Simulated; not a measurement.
Program: an electronic-structure code.

Input:

```yaml
crystal:
  periodic: [false, false, false]
  atoms:
    - { symbol: Al, position_ang: [-0.9343, 0.5289, -0.6991] }
    - { symbol: C, position_ang: [0.9175, -0.7822, -0.3838] }
    - { symbol: C, position_ang: [0.8016, -1.4313, -1.7808] }
    - { symbol: "N", position_ang: [-0.6713, 0.937, 0.9553] }
    - { symbol: C, position_ang: [-0.9336, 1.586, 2.2205] }
    - { symbol: H, position_ang: [0.2482, 0.0556, 0.5217] }
    - { symbol: H, position_ang: [-1.5747, 0.486, -2.1117] }
    - { symbol: H, position_ang: [1.8823, -0.269, -0.343] }
    - { symbol: H, position_ang: [0.9635, -1.5988, 0.3401] }
    - { symbol: H, position_ang: [-0.0484, -2.115, -1.8202] }
    - { symbol: H, position_ang: [0.6555, -0.679, -2.5637] }
    - { symbol: H, position_ang: [1.7046, -1.9968, -2.0244] }
    - { symbol: H, position_ang: [-0.102, 2.2403, 2.5044] }
    - { symbol: H, position_ang: [-1.8376, 2.1946, 2.1704] }
    - { symbol: H, position_ang: [-1.0713, 0.8438, 3.0143] }
magnetization:
  spin_polarized: true
basis:
  gaussian: { orbitals: STO-3G }
hamiltonian:
  xc: pbe
  dispersion: d4
md:
  timestep: 0.5
  n_steps: 25
  ensemble: nve
  temperature: 300.0
  initial_velocities: maxwell_boltzmann
  seed: 24689
  masses: [{ species: Al, mass: 0.0 }]
```

Command:

```bash
$ dft run input.yaml --threads 1 --pin off --max-ram 2048MiB --backend cpu --events-out ev --progress --plain --runs-dir out
```

Task: What does the program answer?

Result: The program refused the input.

```
Error: invalid value for `md.masses[].mass`: must be finite and > 0; got 0 u
```

Cost: the PBE-D4/STO-3G dynamics run behind this (15 atoms in its input) lasted 0.03 s of wall time on one thread of Arm Neoverse V1. The host was shared, and the program was a development build.
